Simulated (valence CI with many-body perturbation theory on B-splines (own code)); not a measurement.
# E1 line list for Ac LXXXIII

Level of theory: relativistic CI+MBPT: five valence electrons over a frozen Dirac-Fock core [He], a basis of 9 s, 9 p, 8 d, 6 f, 3 g, 1 h functions for each j, with the one-electron correlation potential Σ1 (screened to all orders), the two-electron term Σ2, the three-electron term Σ3, Breit, model QED; selected single and double excitations, second order for the rest (own B-spline code, finite nucleus).

The last digits are not significant, and no measured levels were compared; by estimate large intervals hold to a few tenths of a per cent, small ones and those within an open d or f shell to about a per cent. Among the levels kept, up to 1200 cm⁻¹ of a level comes from second order outside the variational space, and about a tenth of that is noise between levels of different J, which matters for small intervals.

Lines 1 to 50 of 255 in falling wavelength, among levels below 145310 × 10³ cm⁻¹, chosen from the strongest by gf and those to the six lowest levels. Wavelengths and rates use the calculated energies. Electric multipoles are in the length gauge, E1 and E2 with the static RPA response of the core. Weak lines are less certain than strong ones. Lines between different terms over intervals too small for the method are left out, as are lines whose strength nearly cancels. The highest levels of a list are the least certain.

Levels are named by their leading jj configuration (3d3/2^4 stands for four electrons in 3d with j = 3/2), which in mixed levels can hold well under half, so a name can repeat and another be missing. Letters in brackets count levels of one name in rising energy.

```
λ vac (nm)                               Upper                               Lower   A (s⁻¹)  S (a.u.)
     8.020      (2s 2p1/2^2 2p3/2 3p1/2) J=5/2         (2s 2p1/2^2 2p3/2 3s) J=5/2  1.10e+10  1.68e-02
     7.971  (2s 2p1/2^2 2p3/2 3p1/2) J=3/2 [a]         (2s 2p1/2^2 2p3/2 3s) J=5/2  1.83e+10  1.83e-02
     6.144  (2s^2 2p1/2 2p3/2 3p1/2) J=3/2 [b]         (2s^2 2p1/2 2p3/2 3s) J=5/2  3.04e+10  1.39e-02
     3.684  (2s^2 2p1/2 2p3/2 3d5/2) J=3/2 [b]  (2s^2 2p1/2 2p3/2 3p3/2) J=1/2 [b]  9.22e+10  9.10e-03
     3.680  (2s^2 2p1/2 2p3/2 3d5/2) J=3/2 [a]  (2s^2 2p1/2 2p3/2 3p3/2) J=3/2 [b]  7.59e+10  7.47e-03
     3.573      (2s 2p1/2^2 2p3/2 3d5/2) J=5/2  (2s 2p1/2^2 2p3/2 3p3/2) J=5/2 [a]  9.20e+10  1.24e-02
     3.566  (2s^2 2p1/2 2p3/2 3d5/2) J=5/2 [b]  (2s^2 2p1/2 2p3/2 3p3/2) J=5/2 [b]  5.18e+10  6.96e-03
     3.538      (2s 2p1/2^2 2p3/2 3d5/2) J=9/2      (2s 2p1/2^2 2p3/2 3p3/2) J=7/2  2.54e+11  5.56e-02
     3.515      (2s 2p1/2^2 2p3/2 3d5/2) J=7/2  (2s 2p1/2^2 2p3/2 3p3/2) J=5/2 [a]  2.19e+11  3.76e-02
     3.481  (2s^2 2p1/2 2p3/2 3d5/2) J=7/2 [b]  (2s^2 2p1/2 2p3/2 3p3/2) J=5/2 [b]  1.87e+11  3.11e-02
     3.480  (2s^2 2p1/2 2p3/2 3d5/2) J=5/2 [b]  (2s^2 2p1/2 2p3/2 3p3/2) J=3/2 [b]  1.33e+11  1.66e-02
     3.464  (2s^2 2p1/2 2p3/2 3d5/2) J=7/2 [a]  (2s^2 2p1/2 2p3/2 3p3/2) J=5/2 [a]  2.17e+11  3.55e-02
     3.446      (2s 2p1/2^2 2p3/2 3d5/2) J=3/2  (2s 2p1/2^2 2p3/2 3p3/2) J=1/2 [a]  9.39e+10  7.58e-03
     3.428          (2s^2 2p1/2^2 3d5/2) J=5/2          (2s^2 2p1/2^2 3p3/2) J=3/2  2.78e+11  3.32e-02
     3.408      (2s^2 2p1/2 2p3/2 3d5/2) J=9/2      (2s^2 2p1/2 2p3/2 3p3/2) J=7/2  2.80e+11  5.48e-02
     3.356      (2s 2p1/2^2 2p3/2 3d5/2) J=5/2  (2s 2p1/2^2 2p3/2 3p3/2) J=3/2 [a]  1.72e+11  1.93e-02
     3.312  (2s^2 2p1/2 2p3/2 3d5/2) J=5/2 [a]  (2s^2 2p1/2 2p3/2 3p3/2) J=3/2 [a]  1.98e+11  2.13e-02
     3.295  (2s^2 2p1/2 2p3/2 3d5/2) J=3/2 [a]  (2s^2 2p1/2 2p3/2 3p3/2) J=1/2 [a]  1.61e+11  1.14e-02
     3.200      (2s 2p1/2^2 2p3/2 3d5/2) J=7/2      (2s 2p1/2^2 2p3/2 3p3/2) J=7/2  7.24e+10  9.36e-03
     3.199      (2s 2p1/2^2 2p3/2 3d5/2) J=3/2  (2s 2p1/2^2 2p3/2 3p3/2) J=3/2 [a]  1.73e+11  1.12e-02
     3.017  (2s^2 2p1/2 2p3/2 3d5/2) J=3/2 [b]  (2s^2 2p1/2 2p3/2 3p3/2) J=3/2 [a]  1.14e+11  6.16e-03
     3.012      (2s 2p1/2^2 2p3/2 3p3/2) J=7/2      (2s^2 2p1/2 2p3/2 3p3/2) J=7/2  5.82e+10  6.28e-03
     2.908      (2s 2p1/2^2 2p3/2 3p3/2) J=7/2  (2s^2 2p1/2 2p3/2 3p3/2) J=5/2 [a]  1.02e+11  9.87e-03
     2.756          (2s 2p1/2^2 2p3/2^2) J=5/2          (2s^2 2p1/2 2p3/2^2) J=5/2  3.38e+10  2.10e-03
     2.630          (2s 2p1/2^2 2p3/2^2) J=5/2          (2s^2 2p1/2 2p3/2^2) J=3/2  4.71e+10  2.54e-03
     2.405          (2s 2p1/2^2 2p3/2^2) J=1/2          (2s^2 2p1/2 2p3/2^2) J=1/2  1.12e+11  1.54e-03
     2.101          (2s 2p1/2^2 2p3/2^2) J=3/2          (2s^2 2p1/2 2p3/2^2) J=5/2  1.32e+11  2.42e-03
     2.026          (2s 2p1/2^2 2p3/2^2) J=3/2          (2s^2 2p1/2 2p3/2^2) J=3/2  3.88e+10  6.38e-04
     1.197  (2s 2p1/2^2 2p3/2 3p3/2) J=5/2 [a]     (2s 2p1/2^2 2p3/2 3s) J=3/2 [b]  5.53e+11  2.81e-03
     1.158  (2s^2 2p1/2 2p3/2 3d5/2) J=7/2 [a]         (2s 2p1/2^2 2p3/2 3s) J=5/2  4.97e+11  3.04e-03
     1.150  (2s^2 2p1/2 2p3/2 3d3/2) J=5/2 [b]  (2s^2 2p1/2 2p3/2 3p1/2) J=3/2 [b]  3.56e+12  1.60e-02
     1.144  (2s^2 2p1/2 2p3/2 3d3/2) J=3/2 [b]  (2s^2 2p1/2 2p3/2 3p1/2) J=3/2 [b]  3.78e+12  1.12e-02
     1.130  (2s^2 2p1/2 2p3/2 3d3/2) J=1/2 [b]  (2s^2 2p1/2 2p3/2 3p1/2) J=3/2 [b]  4.61e+12  6.57e-03
     1.121  (2s^2 2p1/2 2p3/2 3d3/2) J=5/2 [a]      (2s^2 2p1/2 2p3/2 3p1/2) J=5/2  1.32e+12  5.49e-03
     1.119  (2s 2p1/2^2 2p3/2 3d3/2) J=5/2 [a]  (2s 2p1/2^2 2p3/2 3p1/2) J=3/2 [a]  2.98e+12  1.23e-02
     1.118  (2s 2p1/2^2 2p3/2 3d3/2) J=5/2 [a]      (2s 2p1/2^2 2p3/2 3p1/2) J=5/2  3.41e+12  1.41e-02
     1.117  (2s^2 2p1/2 2p3/2 3p3/2) J=1/2 [a]     (2s^2 2p1/2 2p3/2 3s) J=3/2 [b]  2.05e+12  2.81e-03
     1.116  (2s 2p1/2^2 2p3/2 3d3/2) J=3/2 [b]  (2s 2p1/2^2 2p3/2 3p1/2) J=3/2 [b]  2.73e+12  7.51e-03
     1.115  (2s 2p1/2^2 2p3/2 3d3/2) J=3/2 [b]      (2s 2p1/2^2 2p3/2 3p1/2) J=1/2  3.51e+12  9.61e-03
     1.114  (2s 2p1/2^2 2p3/2 3p3/2) J=3/2 [a]     (2s 2p1/2^2 2p3/2 3s) J=3/2 [a]  6.43e+12  1.75e-02
     1.112  (2s 2p1/2^2 2p3/2 3d3/2) J=5/2 [b]  (2s 2p1/2^2 2p3/2 3p1/2) J=3/2 [b]  6.51e+12  2.65e-02
     1.112  (2s^2 2p1/2 2p3/2 3p3/2) J=3/2 [a]     (2s^2 2p1/2 2p3/2 3s) J=3/2 [b]  4.65e+12  1.26e-02
     1.111          (2s^2 2p1/2^2 3d3/2) J=3/2          (2s^2 2p1/2^2 3p1/2) J=1/2  6.47e+12  1.75e-02
     1.111  (2s 2p1/2^2 2p3/2 3d3/2) J=3/2 [a]  (2s 2p1/2^2 2p3/2 3p1/2) J=3/2 [a]  5.19e+12  1.41e-02
     1.110  (2s 2p1/2^2 2p3/2 3d3/2) J=3/2 [a]      (2s 2p1/2^2 2p3/2 3p1/2) J=5/2  1.38e+12  3.72e-03
     1.109  (2s^2 2p1/2 2p3/2 3d3/2) J=5/2 [a]  (2s^2 2p1/2 2p3/2 3p1/2) J=3/2 [a]  5.09e+12  2.06e-02
     1.109  (2s^2 2p1/2 2p3/2 3d3/2) J=3/2 [a]  (2s^2 2p1/2 2p3/2 3p1/2) J=3/2 [a]  2.51e+12  6.75e-03
     1.108      (2s 2p1/2^2 2p3/2 3d3/2) J=7/2      (2s 2p1/2^2 2p3/2 3p1/2) J=5/2  6.44e+12  3.46e-02
     1.105  (2s 2p1/2^2 2p3/2 3p3/2) J=5/2 [b]     (2s 2p1/2^2 2p3/2 3s) J=3/2 [b]  8.60e+12  3.44e-02
     1.105  (2s^2 2p1/2 2p3/2 3d5/2) J=7/2 [b]         (2s 2p1/2^2 2p3/2 3s) J=5/2  7.89e+11  4.20e-03
```

Timing: the calculation behind this needed 91 s of wall time on one thread of AMD EPYC 9R45 (Zen 5). The host was shared, so the time is rough.
